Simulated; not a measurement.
Reactions of C2H3ClGaN, SMILES `[CH3][Ga]([Cl])[C]#N`.

Isolated molecules relaxed with PBE0-D4/def2-TZVP; ΔE leaves out vibrations. CBS: MP2 limit from def2 TZ/QZ plus the TZ coupled-cluster correction, frozen cores. This one scheme is used for every species. DFT in def2-TZVPP. Triplets are unrestricted, without spin–orbit coupling. For Ga, Se outer-core shells are correlated without core-valence functions, which leaves a few kJ/mol of doubt a bond. Scalar relativity is left out up to krypton. One conformer a species, not always the lowest.

```json
{"reaction": "`[CH3][Ga]([Cl])[C]#N` + HCl → `N#[C][Ga]([Cl])[Cl]` + CH₄", "CCSD/CBS(def2) (kJ/mol)": "-104", "r2SCAN-D4 (kJ/mol)": "-112", "ωB97M-V (kJ/mol)": "-107", "PBE0-D4 (kJ/mol)": "-108", "CCSD(T)/CBS(def2) (kJ/mol)": "-104"}
{"reaction": "`[CH3][Ga]([Cl])[C]#N` + HCl → `[CH3][Ga]([Cl])[Cl]` + `C#N`", "CCSD/CBS(def2) (kJ/mol)": "-79", "r2SCAN-D4 (kJ/mol)": "-83", "ωB97M-V (kJ/mol)": "-79", "PBE0-D4 (kJ/mol)": "-81", "CCSD(T)/CBS(def2) (kJ/mol)": "-78"}
{"reaction": "`[CH3][Ga]([Cl])[C]#N` + `CCC` → `C[CH](C)[Ga]([CH3])[Cl]` + `C#N`", "CCSD/CBS(def2) (kJ/mol)": "62", "r2SCAN-D4 (kJ/mol)": "65", "ωB97M-V (kJ/mol)": "66", "PBE0-D4 (kJ/mol)": "63", "CCSD(T)/CBS(def2) (kJ/mol)": "59"}
{"reaction": "`[CH3][Ga]([Cl])[C]#N` + CH₃OH → `C[O][Ga]([CH3])[Cl]` + `C#N`", "CCSD/CBS(def2) (kJ/mol)": "-13", "r2SCAN-D4 (kJ/mol)": "-17", "ωB97M-V (kJ/mol)": "-11", "PBE0-D4 (kJ/mol)": "-9", "CCSD(T)/CBS(def2) (kJ/mol)": "-14"}
{"reaction": "`[CH3][Ga]([Cl])[C]#N` + `CO[SiH2]OC` → `CO[SiH](C#N)OC` + `[CH3][GaH][Cl]`", "CCSD/CBS(def2) (kJ/mol)": "3", "r2SCAN-D4 (kJ/mol)": "-2", "ωB97M-V (kJ/mol)": "1", "PBE0-D4 (kJ/mol)": "1", "CCSD(T)/CBS(def2) (kJ/mol)": "4"}
{"reaction": "`[CH3][Ga]([Cl])[C]#N` + H₂ → `[CH3][GaH][Cl]` + `C#N`", "CCSD/CBS(def2) (kJ/mol)": "23", "r2SCAN-D4 (kJ/mol)": "27", "ωB97M-V (kJ/mol)": "24", "PBE0-D4 (kJ/mol)": "23", "CCSD(T)/CBS(def2) (kJ/mol)": "28"}
{"reaction": "`[CH3][Ga]([Cl])[C]#N` + `CC(C)C` → `CC(C)(C)C#N` + `[CH3][GaH][Cl]`", "CCSD/CBS(def2) (kJ/mol)": "47", "r2SCAN-D4 (kJ/mol)": "41", "ωB97M-V (kJ/mol)": "43", "PBE0-D4 (kJ/mol)": "39", "CCSD(T)/CBS(def2) (kJ/mol)": "46"}
{"reaction": "`[CH3][Ga]([Cl])[C]#N` + `N[SiH](N)[SiH3]` → `CN[SiH](N)[SiH3]` + `N#[C][GaH][Cl]`", "CCSD/CBS(def2) (kJ/mol)": "90", "r2SCAN-D4 (kJ/mol)": "87", "ωB97M-V (kJ/mol)": "85", "PBE0-D4 (kJ/mol)": "83", "CCSD(T)/CBS(def2) (kJ/mol)": "91"}
{"reaction": "`[CH3][Ga]([Cl])[C]#N` → `[CH2]` (triplet) + `N#[C][GaH][Cl]`", "CCSD/CBS(def2) (kJ/mol)": "473", "r2SCAN-D4 (kJ/mol)": "459", "ωB97M-V (kJ/mol)": "482", "PBE0-D4 (kJ/mol)": "478", "CCSD(T)/CBS(def2) (kJ/mol)": "485"}
{"reaction": "`[CH3][Ga]([Cl])[C]#N` + `O[SiH2][SeH]` → `CO[SiH2][SeH]` + `N#[C][GaH][Cl]`", "CCSD/CBS(def2) (kJ/mol)": "107", "r2SCAN-D4 (kJ/mol)": "104", "ωB97M-V (kJ/mol)": "102", "PBE0-D4 (kJ/mol)": "104", "CCSD(T)/CBS(def2) (kJ/mol)": "109"}
```

Largest T1 diagnostic: 0.014, for `C#N`.

Wall times of runs on species here (2 to 16 atoms): PBE0-D4/def2-TZVPP single point (22 runs), 0.05 to 7 s each on 2 to 4 threads, plus one NVIDIA H100 GPU for 4 of the runs; r2SCAN-D4/def2-TZVPP single point (22 runs), 0.2 to 10 s each on 2 to 4 threads, plus one NVIDIA H100 GPU for 4 of the runs; B97M-V/def2-TZVPP single point (20 runs), 0.15 to 11 s each on 2 to 4 threads, plus one NVIDIA H100 GPU for 2 of the runs; PBE0-D4/def2-TZVP relaxation (22 runs), 0.15 to 65 s each on 2 to 4 threads, plus one NVIDIA H100 GPU for 4 of the runs; CCSD(T)/def2-TZVPP single point (22 runs), 0.1 s to 2.5 min each on 2 to 4 threads, plus one NVIDIA H100 GPU for 5 of the runs; PBE0-D4/def2-TZVP vibrational analysis (20 runs), 0.15 s to 5.7 min each on 2 to 4 threads, plus one NVIDIA H100 GPU for 2 of the runs. They ran on various AMD EPYC, Arm Neoverse and Intel Xeon processors (where recorded). Some hosts and some GPUs were shared, and the program was a development build.
